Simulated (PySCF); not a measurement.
States of one metal complex from SC-NEVPT2 in the d shell, PySCF, above the ground state:

```csv
2S+1,degeneracy,energy / cm⁻¹,f (electric dipole)
4,1,0,–
4,2,8164,3.2e-03
2,1,12082,–
2,1,12315,–
4,1,12772,0
2,2,12939,–
2,1,13083,–
2,2,17057,–
2,1,17268,–
2,1,18853,–
2,2,19406,–
2,2,22495,–
```

Q: Which of these complexes, all computed at model or optimised geometries, gave the data?
A. [CoF5]3- (d7, trigonal bipyramidal)
B. [V(CN)5]3- (d3, square pyramidal)
C. [MoBr6]3- (d3, octahedral)
D. CoBr2 (d7, linear)

A: B. [V(CN)5]3- (d3, square pyramidal) has 4B1, then 4E at 8164, 2A1 at 12082 cm⁻¹ (NEVPT2). The others: [MoBr6]3- (d3, octahedral) has 4A2g, then 2Eg at 11689, 2T1g at 12146 cm⁻¹ (NEVPT2); [CoF5]3- (d7, trigonal bipyramidal) has 4A2, then 4A1 at 1504, 4A2 at 1580 cm⁻¹ (NEVPT2); CoBr2 (d7, linear) has 4Φg, then 4Δg at 833, 4Πg at 1653 cm⁻¹ (NEVPT2).

The d shell alone is too small an active space for [MoBr6]3- (an active orbital has only 0.69 squared overlap with the free ion's shell): its levels, fitted parameters, g values and moments show what this model gives and aren't sound predictions.

On [V(CN)5]3-: An active orbital has only 0.74 squared overlap with the free ion's shell, so the metal shell alone is a small active space here.

Timing: 4 timed runs behind this (inputs of 3 to 11 atoms) took 7.1 s to 2.5 min of wall time each, on one thread of Arm Neoverse V1 or Arm Neoverse V2. The hosts were shared, so the times are rough.
